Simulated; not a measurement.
Kinetic energies: the exact non-interacting value of the Kohn-Sham orbitals and orbital-free approximations, as 100 (|E| - |E exact|)/|E exact|, negative where the magnitude is too small. Species: Co4+ [Ar] 3d5; Sc3+ [Ar]; Ba2+ [Xe]; Ra+ [Rn] 7s1. Calculated with a radial shooting solver on a logarithmic mesh with Libxc functionals: non-relativistic Kohn-Sham, exchange-only PBE, spin-polarised, spherical densities, point nucleus. Every spin shell is full or empty, so the densities are truly spherical. Functionals are evaluated on that one density, not self-consistently.

exact (hartree): Co4+ 1377.33; Sc3+ 757.994; Ba2+ 7882.21; Ra+ 23092.6
Thomas-Fermi: Co4+ -6.48; Sc3+ -6.90; Ba2+ -5.15; Ra+ -4.46
von Weizsacker: Co4+ -48.38; Sc3+ -43.98; Ba2+ -59.94; Ra+ -65.72
TF + vW: Co4+ +45.14; Sc3+ +49.12; Ba2+ +34.90; Ra+ +29.82
TF + vW/9: Co4+ -0.74; Sc3+ -0.67; Ba2+ -0.70; Ra+ -0.65
TF + vW/5: Co4+ +3.84; Sc3+ +4.31; Ba2+ +2.86; Ra+ +2.40
LC94: Co4+ 0.00; Sc3+ +0.06; Ba2+ +0.04; Ra+ +0.04
APBEK: Co4+ +0.10; Sc3+ +0.17; Ba2+ +0.08; Ra+ +0.06
Perdew 92: Co4+ -0.73; Sc3+ -0.66; Ba2+ -0.69; Ra+ -0.64
Thakkar: Co4+ -0.40; Sc3+ -0.25; Ba2+ -0.64; Ra+ -0.79
Pearson: Co4+ -1.29; Sc3+ -1.40; Ba2+ -0.92; Ra+ -0.79
LKT: Co4+ +24.85; Sc3+ +27.53; Ba2+ +18.35; Ra+ +15.36
PG1: Co4+ +19.81; Sc3+ +22.10; Ba2+ +14.38; Ra+ +11.97
DePristo-Kress: Co4+ -0.07; Sc3+ 0.00; Ba2+ -0.14; Ra+ -0.19
Ernzerhof: Co4+ -0.30; Sc3+ -0.15; Ba2+ -0.44; Ra+ -0.45

Timing: 4 timed runs behind this took 0.11 to 0.27 s of wall time each, on one thread (processor not recorded).
